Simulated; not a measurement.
A nudged elastic band was laid between two geometries of BrH + ClH3Sn (7 atoms, charge 0, multiplicity 1).

Theory: RKS B3LYP-D4/def2-SVP.

```yaml
movable_images: 5
climbing_image: yes
spring: 5.0 eV/Å²
optimiser: quadratic models (default)
start_path: through a guess of the saddle point
force_threshold: 0.03 eV/Å
iteration_limit: 60
end_points: relaxed
```

Image 0:

```xyz
7
Properties=species:S:1:pos:R:3
Sn -0.337 -0.280 -0.037
H -0.767 -0.506 1.602
Cl 2.062 -0.182 -0.072
H -0.871 1.198 -0.706
H -0.716 -1.633 -1.018
Br 1.359 2.787 2.097
H 1.977 1.744 1.319
```

Image 6:

```xyz
7
Properties=species:S:1:pos:R:3
Sn 0.390 0.584 -0.684
H -0.311 -0.410 3.339
Cl 2.280 -0.195 -1.868
H -0.643 1.350 -1.810
H -0.234 -0.729 0.214
Br 1.187 2.324 0.938
H 0.040 0.204 3.056
```

Question: What changes between the two ends?

Answer: Bonds broken: Sn1–H2, Br6–H7. Bonds formed: Sn1–Br6, H2–H7. BrH + ClH3Sn becomes BrClH2Sn + H2.

Question: Give the energies along the band, and the barrier.

Answer: The forces met the threshold. The highest image is number 3 of 0 to 6, 1.41 eV above the first end and 2.01 eV above the last; the last end lies 0.60 eV below the first. Neighbouring images differ by up to 1.5 eV, so the band resolves the path poorly. A vibrational analysis at the climbing image gives one clearly imaginary mode, 1034i cm⁻¹: a first-order saddle point. The orbitals stay closed-shell, which can raise the energy where a bond breaks towards radicals; this wasn't checked here.

```csv
image,path coordinate (Å),energy (eV),Sn1–H2 (Å),Br6–H7 (Å),Sn1–Br6 (Å)
0,0.00,0.00,1.71,1.44,4.10
1,1.14,0.13,1.71,1.43,4.12
2,2.28,0.28,1.73,1.44,3.78
3,3.42,1.41,1.98,1.77,3.00
4,4.56,-0.12,2.66,2.41,2.57
5,5.69,-0.58,3.56,2.99,2.51
6,6.82,-0.60,4.20,3.21,2.51
```

Question: What is the geometry of the highest image?

Answer: 
```xyz
7
Properties=species:S:1:pos:R:3
Sn 0.203 0.140 -0.125
H -0.378 0.170 1.765
Cl 2.347 -0.161 -1.080
H -0.717 1.376 -0.850
H -0.394 -1.475 -0.208
Br 1.435 2.165 1.711
H 0.212 0.914 1.972
```

The run took 4.4 min on 2 threads of Arm Neoverse V2, on a shared host, peak memory 0.24 GiB.
